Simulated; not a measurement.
`SC1[SiH2]C[SiH2]1`. Charge 0, multiplicity 1.

```xyz
13

S     0.6941   -1.4192   -2.1198
C    -0.2178   -0.3562   -0.9980
Si    0.6784    1.1902   -0.3408
C    -0.0973    0.9516    1.3663
Si   -0.5008   -0.8143    0.8237
H    -0.1038   -2.5004   -2.0690
H    -1.1584   -0.0236   -1.4524
H     0.3592    2.4572   -1.0518
H     2.1501    0.9864   -0.3247
H    -0.9976    1.5577    1.4942
H     0.5437    1.0834    2.2365
H     0.5144   -1.7939    1.2883
H    -1.8642   -1.3188    1.1476
```

Question: List the harmonic frequencies (cm⁻¹, unscaled) at PBE0-D4/def2-TZVP. (An estimate is asked.)

Answer: The calculation gave: 56, 158, 195, 217, 361, 432, 474, 504, 583, 621, 663, 696, 731, 758, 772, 866, 904, 928, 933, 953, 958, 965, 1011, 1155, 1386, 2203, 2214, 2229, 2234, 2681, 3051, 3091, 3163.

Question: Is this a minimum?

Answer: Yes, all 33 modes are real.

Question: Give the ideal-gas thermochemistry at 298.15 K and 1 bar (rigid rotor, harmonic oscillator; point group C1, symmetry number 1).

Answer: Zero-point energy 228.2 kJ/mol; H(298) − E = 250.9 kJ/mol; entropy 360.8 J/(mol·K), of which translation 168.6, rotation 116.8, vibration 75.4; G(298) − E = 143.4 kJ/mol. Modes under 100 cm⁻¹ are hindered rotations or soft bends, so the harmonic entropy is rough.

Question: And at 400, 500, 600, 800 and 1000 K?

Answer: 
```csv
T (K),H − E (kJ/mol),S (J/mol/K),G − E (kJ/mol)
400,265.8,403.5,104.4
500,283.0,441.9,62.1
600,302.3,477.0,16.1
800,345.4,538.7,-85.6
1000,392.8,591.5,-198.7
```

Wall times of runs on this molecule (13 atoms): PBE0-D4/def2-TZVP relaxation, 45 s; PBE0-D4/def2-TZVP vibrational analysis, 3.8 min. They ran on 4 threads of virtual AMD Turin. The hosts were shared, so the times are rough. The program was a development build.
